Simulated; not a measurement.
An input meant for [closo-1-(I)B7H6]2- (B7H6I²⁻) (charge -2, singlet).

```yaml
crystal:
  periodic: [false, false, false]
  atoms:
    - {symbol: B, position_ang: [-0.718945, -1.211847, 0.225706]}
    - {symbol: B, position_ang: [-0.885143, 0.206993, 1.100090]}
    - {symbol: B, position_ang: [-0.660897, 0.333421, -0.666692]}
    - {symbol: B, position_ang: [1.109475, 0.561394, -0.700064]}
    - {symbol: B, position_ang: [0.244858, 1.302910, 0.527943]}
    - {symbol: B, position_ang: [0.805521, -0.406404, 0.812429]}
    - {symbol: B, position_ang: [0.513816, -0.992841, -0.886858]}
    - {symbol: I, position_ang: [-2.236560, 1.128644, -2.256484]}
    - {symbol: H, position_ang: [-1.388670, -2.218835, 0.361961]}
    - {symbol: H, position_ang: [-1.696928, 0.411987, 1.983339]}
    - {symbol: H, position_ang: [2.001286, 1.069142, -1.354271]}
    - {symbol: H, position_ang: [0.398377, 2.443951, 0.922388]}
    - {symbol: H, position_ang: [1.617019, -0.815818, 1.631168]}
    - {symbol: H, position_ang: [0.896802, -1.812717, -1.700644]}
basis:
  gaussian: {orbitals: def2-mTZVP, final_grid: {core_spheres: 1, valence_spheres: 1, degree: 1}}
total_charge: -2
hamiltonian: {xc: {name: r2SCAN}}
scf: {omitted_lower_state_checks: [starts]}
output: {forces: true}
```

```sh
$ dft run in.yaml --threads 4 --pin off --events-out ev --progress --plain --max-ram 4787MiB
```

It prints (some lines left out):

```
Functional definition: r2SCAN
  name "r2SCAN"
  cite "Furness, Kaplan, Ning, Perdew & Sun, J. Phys. Chem. Lett. 11, 8208 (2020) doi:10.1021/acs.jpclett.0c02405"
  cite "Furness, Kaplan, Ning, Perdew & Sun, J. Phys. Chem. Lett. 11, 9248 (2020) doi:10.1021/acs.jpclett.0c03077"
  parent r2scan
  parameter k0 = 0.174
  parameter k1 = 0.065
  parameter a1 = 4.9479
  exchange = r2scan_x(k0 = k0, k1 = k1, a1 = a1)
  correlation = r2scan_c
these checks for a lower state are left out or cut short: starts
1795 factors; their error is unknown
mean field evaluation 1: about -12926.0072 eV, gradient 4.9e1 eV
mean field evaluation 2: about -12900.6827 eV, gradient 1.0e2 eV
mean field evaluation 4: about -12933.7421 eV, gradient 6.1e0 eV
mean field evaluation 8: about -12905.0610 eV, gradient 2.6e2 eV
mean field evaluation 16: about -12978.6352 eV, gradient 1.0e-1 eV
mean field evaluation 32: about -13050.2225 eV, gradient 2.4e1 eV
a density is far from that of the atoms, so the factors are made again for it
2123 factors; integrals over basis functions are off by at most 4.6e-4 eV
mean field -13068.07880789 eV, -480.2430383279 hartree, gradient 2.1e-5 eV, S^2 0.000000; 0 other end points of the search recorded, 0 dependent functions left out
the calculation of the forces begins
reference -13068.07882046 eV, -480.2430387900 hartree; 34, 34 occupied and 153, 153 virtual orbitals, 2123 factors
Total energy: -13068.07882046 eV, -480.2430387900 hartree
Atom 0 at    -0.718945    -1.211847     0.225706 Å, force     3.907818    16.149816    -6.996708 eV/Å
Atom 1 at    -0.885143     0.206993     1.100090 Å, force    14.773474    -3.762246   -23.124586 eV/Å
Atom 2 at    -0.660897     0.333421    -0.666692 Å, force  -204.791241    99.577448  -204.359448 eV/Å
Atom 3 at     1.109475     0.561394    -0.700064 Å, force   -28.614215    -4.361448    19.076248 eV/Å
Atom 4 at     0.244858     1.302910     0.527943 Å, force    -0.928562   -28.096538   -20.253174 eV/Å
Atom 5 at     0.805521    -0.406404     0.812429 Å, force    -6.420995     1.500760    -5.472299 eV/Å
Atom 6 at     0.513816    -0.992841    -0.886858 Å, force   -12.333422    19.486986    15.366106 eV/Å
Atom 7 at    -2.236560     1.128644    -2.256484 Å, force   233.058184  -117.424552   235.022849 eV/Å
Atom 8 at    -1.388670    -2.218835     0.361961 Å, force     5.308323     6.701963    -0.302562 eV/Å
Atom 9 at    -1.696928     0.411987     1.983339 Å, force     5.690945     0.946353    -3.612147 eV/Å
Atom 10 at     2.001286     1.069142    -1.354271 Å, force    -2.499827     1.047513     4.411727 eV/Å
Atom 11 at     0.398377     2.443951     0.922388 Å, force     2.649410    -3.370568    -2.902463 eV/Å
Atom 12 at     1.617019    -0.815818     1.631168 Å, force   -10.158383     6.082486   -10.816148 eV/Å
Atom 13 at     0.896802    -1.812717    -1.700644 Å, force     0.358490     5.522026     3.962606 eV/Å
Dipole moment:     0.744744    -0.289347     0.697822 e Å
Checks for a lower state left out: starts
```

**Question.** What is wrong with this run?

**Answer.** The integration grid is far too coarse. Self-consistency was reached. The result belongs to that input, not to the species as meant. The highest occupied level of an anion often lies above zero with these methods, and sets without diffuse functions describe the outer electron poorly.

The calculation behind this (14 atoms in its input) took 7.5 s of wall time on 4 threads of Intel Xeon Platinum 8488C. The host was shared with other jobs. The program was a development build.
